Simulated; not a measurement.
Values are calculated unless marked as measured or tabulated.
Cd2.25+, 45.75 electrons, occupied as [Kr] 4d(up 5, down 4.75) (fractional occupations, a model configuration). Code: a radial shooting solver on a logarithmic mesh with Libxc functionals. Model: scalar-relativistic Kohn-Sham, PBE, spin-polarised, spherical densities, finite nucleus; Fermi nuclear charge, rms radius 4.6087 fm.

Normalised radial functions P(r) = r R(r), r in bohr:

r,4d down
0.003006,0.0000
0.003914,0.0001
0.005097,0.0002
0.006637,0.0003
0.008642,0.0007
0.01125,0.0014
0.01465,0.0029
0.01908,0.0059
0.02484,0.0119
0.03235,0.0231
0.04212,0.0436
0.05485,0.0791
0.07142,0.1364
0.093,0.2200
0.1211,0.3260
0.1577,0.4322
0.2053,0.4920
0.2674,0.4413
0.3482,0.2299
0.4533,-0.1321
0.5903,-0.5475
0.7686,-0.8649
1.001,-0.9641
1.303,-0.8457
1.697,-0.6069
2.21,-0.3561
2.877,-0.1653
3.747,-0.0565

4d down: eigenvalue -34.057 eV, 1 radial node at r = 0.415 bohr, <r> = 1.24 bohr, 90 % of the charge inside 1.95 bohr.

Run time: the run behind this needed 0.24 s (wall time) on one thread (processor not recorded).
